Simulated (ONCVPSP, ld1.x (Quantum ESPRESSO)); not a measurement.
## Pseudopotentials across the periodic table

Generated with ld1.x 7.5 (TM, RRKJ, ultrasoft, PAW), atompaw 4.2 or ONCVPSP 4.0.1. The cutoff is in Ry: for ld1.x and atompaw files where the sum of valence levels is converged to 10 mRy in a Bessel basis, for ONCV files where the hardest occupied wave has 1 mHa per electron of residual kinetic energy. The error is the largest all-electron minus pseudo excitation energy over each file’s own test configurations (ionisations up to +4, promotions, holes and added fractions of an electron), all of which were solved. The labels leave out finer settings (local radius, basis sizes, second energies), which also bear on the numbers. Spin-polarised tests are not counted. The rows are a selection from randomly drawn settings: files with unsolved tests, undetermined cutoffs or missed reference levels are left out.

A true bound ghost makes a file unfit for plane-wave use even where its test errors are small: the radial tests pick states by their node count and pass the ghost by.

| element | potential | cutoff (Ry) | largest error (meV) | bound ghosts |
| --- | --- | --- | --- | --- |
| Al | TM, BP86, scalar-relativistic, rc 1.70/1.80 (sp), local s, core correction yes, reference 3s2 3p0.5 | 10 | -5.1 | none |
| Al | ultrasoft, LDA (PZ), scalar-relativistic, rc 1.80/2.25 (sp), local smoothed, core correction no, reference 3s2 3p1 | 8 | +80 | none |
| In | PAW, PBE, scalar-relativistic, rc 2.25/3.50/2.00 (spd), local smoothed, core correction yes, reference 4d10 5s2 5p1 | 30 | -26 | none |
| Hf | ONCV, PBE, scalar-relativistic, rc 1.55/1.65/2.00 (spd), local smoothed, core correction no, reference 5s2 5p6 5d2 6s1.75, qcut 5.8/8.9/4.8, projectors 2/2/2 | 50 | +17 | none |

Q: Fill in the row for Np: ONCV, PBE, fully relativistic, rc 2.35/2.35/3.30/1.45 (spdf), local smoothed, core correction yes, reference 5f4 6s2 6p6 6d1 7s1, qcut 5.5/6.1/3.8/13.7, projectors 2/1/3/1.

A: cutoff 118 Ry, largest error -12 meV, bound ghosts: s, p3/2, p1/2.

Q: Fill in the row for I: ONCV, revPBE, scalar-relativistic, rc 1.50/1.75/1.00 (spd), local smoothed, core correction yes, reference 4d10 5s2 5p4.5, qcut 3.4/4.4/8.7, projectors 2/2/1.

A: cutoff 382 Ry, largest error -13 meV, bound ghosts: s, p.

Time and hardware: 6 timed runs behind this needed 2.2 to 9.4 s of wall time each (median 3.2 s), on one thread (processor not recorded).
